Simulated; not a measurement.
Values are calculated unless marked as measured or tabulated.
W II, configuration [Xe] 4f14 5d4 6s1.

Code: a radial shooting solver on a logarithmic mesh with Libxc functionals. Model: scalar-relativistic Kohn-Sham, r2SCAN, spin-polarised, spherical densities, finite nucleus; open shells are filled with parallel spins first (spin-orbit coupling, left out, can overturn this in heavy ions); meta-GGA in the generalised Kohn-Sham scheme; Fermi nuclear charge, rms radius 5.3658 fm.

Energy parts (hartree):
total: -16141.5719
kinetic: 17780.5737
electron-nucleus: -39887.5513
Hartree: 6288.6246
exchange-correlation: -323.2189

Orbitals (lengths in bohr, moments of r in powers of bohr):
orbital,occ.,eigenvalue (hartree),<1/r>,<r^4>
1s down,1,-2556.643,87.05,5.826e-07
1s up,1,-2556.642,87.05,5.826e-07
2s up,1,-442.4482,20.37,0.00008759
2s down,1,-442.4383,20.37,0.00008758
2p up,3,-386.9045,18.45,0.00006884
2p down,3,-386.8970,18.45,0.00006884
3s up,1,-102.4615,7.555,0.003209
3s down,1,-102.4612,7.554,0.003208
3p up,3,-85.93497,6.969,0.003459
3p down,3,-85.93393,6.969,0.003458
3d up,5,-66.88794,6.575,0.002682
3d down,5,-66.88283,6.575,0.002682
4s up,1,-21.55535,3.199,0.07544
4s down,1,-21.54811,3.199,0.07547
4p up,3,-16.11006,2.909,0.1005
4p down,3,-16.10375,2.909,0.1004
4d up,5,-9.17187,2.587,0.1486
4d down,5,-9.16404,2.588,0.1480
5s up,1,-3.26714,1.240,2.517
5s down,1,-3.19829,1.254,2.388
5p up,3,-1.94164,1.040,5.054
5p down,3,-1.84199,1.062,4.587
4f up,7,-1.50211,2.079,0.5371
4f down,7,-1.48469,2.090,0.4908
6s up,1,-0.49099,0.4426,128.3
5d up,4,-0.47936,0.6701,37.20
5d down,0,-0.31587,0.6855,44.14
6p up,0,-0.26042,0.3422,376.4

The highest occupied level is 5d up at -13.044 eV. For comparison, the ionisation energy in NIST's Atomic Spectra Database is 16.4 eV (semi-empirical). In exact Kohn-Sham theory the highest level is minus the ionisation energy, but local and semilocal functionals leave it too shallow, through self-interaction and a potential that decays too fast; potentials with the right tail come closer. Spin moment in Bohr magnetons: 5. The electron density at the nucleus is 1.515e+06 e/bohr^3 (large components only). Summed over all electrons, <r^2> = 52.67 bohr^2, which gives a Langevin (diamagnetic) susceptibility term of -41.7 x 10^-6 cm^3/mol. The spin density at the nucleus is 84.3 e/bohr^3 (1s 0.6, 2s -1.9, 3s 0.9, 4s 3.1, 5s -22.0, 6s 103.6).

Timing: the run behind this took 0.5 s of wall time on one thread (processor not recorded).
